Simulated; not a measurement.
Results of a calculation; reference values are marked as such.
Trend from Ne2+ to Rn2+: ionisation energy by Delta-SCF between NIST ground configurations, and size. Level of theory: scalar-relativistic Kohn-Sham, PBE, spin-unpolarised, spherical densities, finite nucleus; Fermi nuclear charge, rms radius of each element as measured or else 0.836 A^(1/3) + 0.57 fm (a radial shooting solver on a logarithmic mesh with Libxc functionals).

species      configuration  IE (eV)  NIST (eV)       kind  -e(HOMO) (eV)  outermost  <r> outermost (bohr)
Ne2+          [He] 2s2 2p4   67.430     63.423       exp.    54.823 (2p)         2s                 0.829
Ar2+          [Ne] 3s2 3p4   42.584      40.74  semi-emp.    35.423 (3p)         3p                  1.47
Kr2+     [Ar] 3d10 4s2 4p4   37.075      35.84       exp.    30.979 (4p)         4p                  1.74
Xe2+     [Kr] 4d10 5s2 5p4   31.724      31.05  semi-emp.    26.632 (5p)         5p                  2.09
Rn2+              [Hg] 6p4   29.710         29  semi-emp.    24.959 (6p)         6p                  2.25

Reference values: NIST Atomic Spectra Database (exp. = measured, semi-emp. = semi-empirical, theory = theoretical value adopted there). Spin polarisation and multiplet splitting are left out, so open shells lie too high by an amount that depends on their filling. Spin-orbit splitting is averaged out at the scalar-relativistic level.

Beside tabulated values, note that spin-unpolarised runs miss the spin-polarisation part of the exchange energy of open shells, and scalar-relativistic runs lack spin-orbit coupling.

Time and hardware: 10 timed runs behind this needed 0.04 to 0.21 s of wall time each (median 0.12 s), on one thread (processor not recorded).
